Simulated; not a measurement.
Charge is removed step by step from the 5p down level of Dy, starting from [Kr] 4d10 4f10 5s2 5p(up 3, down 3) 6s2. Calculated with a radial shooting solver on a logarithmic mesh with Libxc functionals: scalar-relativistic Kohn-Sham, PBE, spin-polarised, spherical densities, finite nucleus; open shells are filled with parallel spins first (spin-orbit coupling, left out, can overturn this in heavy ions); Fermi nuclear charge, rms radius 5.2218 fm. At the starting occupation the eigenvalue is -24.684 eV. Estimate the energy to remove one whole electron from this level, the eigenvalue at the end, and how far E(n) bends from a straight line.

Answer. Delta-SCF 29.685 eV; final eigenvalue -35.026 eV; the deviation from the straight line is -1.296 eV at 0.5 electron removed, the largest on the grid computed. Slater's transition state (half an electron removed) gives 29.650 eV. Integrating minus the eigenvalue over the occupation (Janak's theorem) gives 29.717 eV. In this scalar-relativistic scheme the density is built from large components alone, so the theorem holds only approximately. The mean slope of the eigenvalue, de/dn, is 10.3 eV per electron.

Cost: 5 timed runs behind this needed 0.38 to 0.4 s of wall time each (median 0.4 s), on one thread (processor not recorded).
